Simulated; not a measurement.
Results of a calculation; reference values are marked as such.
Task: Numerical settings for neutral roentgenium, [Rn] 5f14 6d10 7s1. Code: a radial shooting solver on a logarithmic mesh with Libxc functionals. Model: scalar-relativistic Kohn-Sham, r2SCAN, spin-polarised, spherical densities, finite nucleus; open shells are filled with parallel spins first (spin-orbit coupling, left out, can overturn this in heavy ions); meta-GGA in the generalised Kohn-Sham scheme; Fermi nuclear charge, rms radius 6.05 fm (estimated from 0.836 A^(1/3) + 0.57 fm). The defaults (mesh step 0.008 in ln r, mesh end at 40 bohr or more with all orbitals vanishing there, Anderson mixing 0.5 over 9 steps, residual threshold near 1e-9 with the energy settled to 1e-9 hartree or 1e-11 of itself, here a cap of 71 iterations) give E = -45787.076 hartree and 6d at -6.250 eV in 11 iterations. Run on one thread of a shared host, so times are rough (Arm Neoverse N1): 0.41 s of CPU time, 0.41 s wall, 11 iterations on 2440 mesh points. One setting is changed at a time: mesh step in ln r 0.08; mesh step in ln r 0.012; mesh step in ln r 0.02; mesh end (bohr) 3; mesh end (bohr) 5; residual threshold 1e-13; residual threshold 0.1; mixing 0.01; linear mixing, mixing 0.5; linear mixing, mixing 0.8; mixing history 3; iteration cap 5. Which runs fail to converge, and which converge to a wrong energy?

Result: Not converged within the cap: mesh step in ln r 0.08; linear mixing, mixing 0.8; iteration cap 5. Settled on a wrong energy, with an occupied level pushed above zero by the early mesh end: mesh end (bohr) 3 (+2.18 hartree). Apart from these: settings that end as converged yet miss the energy by more than 1 mhartree: mesh end (bohr) 5 (+0.0704 hartree).
